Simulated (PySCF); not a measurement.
These are PBE-D3(BJ)/def2-TZVP // PBE-D3(BJ)/def2-SVP run with PySCF values and carry that method's errors. Gas-phase values, no solvent. One relaxed conformer stands for a flexible species; it need not be the lowest. 

Reference species: [Co(formamidinato)2] (doublet; the order of the spin states depends on the level) (neutral, multiplicity 2).

```
Quantity                                         Value
----------------------------------------------  ------
charge on the central atom (Mulliken)           0.17 e
coordination number                                  6
spin population on the central atom (Mulliken)    0.92
charge on the central atom (meta-Löwdin)        0.67 e
```

Changed species: [Mn(formamidinato)2] (excited doublet) (M = Mn, multiplicity 2; the reference has M = Co, multiplicity 2).

Question: Give the shifts of the charge on the central atom (Mulliken), coordination number, spin population on the central atom (Mulliken) and charge on the central atom (meta-Löwdin).

Answer: the charge on the central atom (Mulliken) increases by 0.29 e, to 0.46 e; the coordination number stays essentially unchanged; the spin population on the central atom (Mulliken) rises by 0.19, to 1.11; the charge on the central atom (meta-Löwdin) rises by 0.07 e, to 0.74 e.
